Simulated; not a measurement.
Reactions of C2H5ClGe (`C[CH2][Ge][Cl]`).

Computed with an electronic-structure code on PBE0-D4/def2-TZVP structures; ΔE is electronic, products minus reactants. CCSD(T)/CBS adds triple-zeta CCSD(T) − MP2 to the extrapolated MP2 energy (def2 sets, frozen cores). This one scheme is used for every species. DFT in def2-TZVPP. For Ge, Se outer-core shells are correlated without core-valence functions, which leaves a few kJ/mol of doubt a bond. Scalar relativity is left out up to krypton. One conformer a species, not always the lowest.

```json
{"reaction": "`C[CH2][Ge][Cl]` + `NB(Cl)Cl` → `CNB(Cl)Cl` + `[CH3][Ge][Cl]`", "ωB97X-V (kcal/mol)": "4.1", "HF/CBS(def2) (kcal/mol)": "3.4", "CCSD(T)/CBS(def2) (kcal/mol)": "4.9"}
{"reaction": "`C[CH2][Ge][Cl]` + `FB[SeH]` → `CC[Se]BF` + `[Cl][GeH]`", "ωB97X-V (kcal/mol)": "7.4", "HF/CBS(def2) (kcal/mol)": "6.3", "CCSD(T)/CBS(def2) (kcal/mol)": "8.4"}
{"reaction": "`C[CH2][Ge][Cl]` + `O[SiH3]` → `[SiH3][O][Ge][Cl]` + `CC`", "ωB97X-V (kcal/mol)": "-32.3", "HF/CBS(def2) (kcal/mol)": "-34.6", "CCSD(T)/CBS(def2) (kcal/mol)": "-30.8"}
{"reaction": "`C[CH2][Ge][Cl]` + H₂S → `[SH][Ge][Cl]` + `CC`", "ωB97X-V (kcal/mol)": "-28.4", "HF/CBS(def2) (kcal/mol)": "-29.7", "CCSD(T)/CBS(def2) (kcal/mol)": "-28.0"}
{"reaction": "`C[CH2][Ge][Cl]` + H₂ → `CC` + `[Cl][GeH]`", "ωB97X-V (kcal/mol)": "-6.9", "HF/CBS(def2) (kcal/mol)": "-14.5", "CCSD(T)/CBS(def2) (kcal/mol)": "-4.6"}
{"reaction": "`C[CH2][Ge][Cl]` + `P[SeH]` → `C[Se]P` + `[CH3][Ge][Cl]`", "ωB97X-V (kcal/mol)": "-2.1", "HF/CBS(def2) (kcal/mol)": "-2.7", "CCSD(T)/CBS(def2) (kcal/mol)": "-2.0"}
{"reaction": "`C[CH2][Ge][Cl]` + `C[SiH2]N` → `[NH2][Ge][Cl]` + `CC[SiH2]C`", "ωB97X-V (kcal/mol)": "-11.2", "HF/CBS(def2) (kcal/mol)": "-9.1", "CCSD(T)/CBS(def2) (kcal/mol)": "-10.0"}
```

Largest T1 diagnostic: 0.014, for `[SH][Ge][Cl]`.

Wall-clock times of runs on species here (2 to 14 atoms): PBE0-D4/def2-TZVPP single point (18 runs), 0.05 to 4.8 s each; PBE0-D4/def2-TZVP vibrational analysis (17 runs), 0.15 s to 2.4 min each. They ran on 2 to 4 threads of various AMD EPYC, Arm Neoverse and Intel Xeon processors (where recorded). Some hosts were shared with other jobs. The program was a development build.
